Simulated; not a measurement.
Au, doublet (a state made from the parent by changing its charge; the spin is typed, not shown lowest) (core potentials on Au); CAM-B3LYP/def2-SVP.

The input:
Input:
```yaml
crystal:
  periodic: [false, false, false]
  atoms:
    - {symbol: Au, position_ang: [0.00000000, 0.00000000, 0.00000000]}
basis:
  gaussian:
    orbitals: def2-SVP
hamiltonian:
  xc: cam_b3lyp
magnetization: {spin_polarized: false, initial_magnetization: 1}
```

Write the output that the program gives for this input, abridged.


```
Functional definition: CAM-B3LYP
214 factors; integrals over basis functions are off by at most 1.9e-4 eV
69 factors; integrals over basis functions are off by at most 2.5e-5 eV
mean field evaluation 1: about -3690.5114 eV, gradient 1.9e1 eV
mean field evaluation 2: about -3690.5115 eV, gradient 1.9e1 eV
mean field evaluation 4: about -3691.3574 eV, gradient 5.6e-1 eV
mean field evaluation 8: about -3691.3590 eV, gradient 2.0e-3 eV
mean field evaluation 16: about -3691.3590 eV, gradient 1.3e-6 eV
mean field -3691.35900990 eV, -135.6549415207 hartree, gradient 1.3e-6 eV, S^2 0.750000; 0 other end points of the search recorded, 0 dependent functions left out
reference -3691.35908420 eV, -135.6549442511 hartree; 10, 9 occupied and 22, 23 virtual orbitals, 214 factors
Total energy: -3691.35908420 eV, -135.6549442511 hartree
```
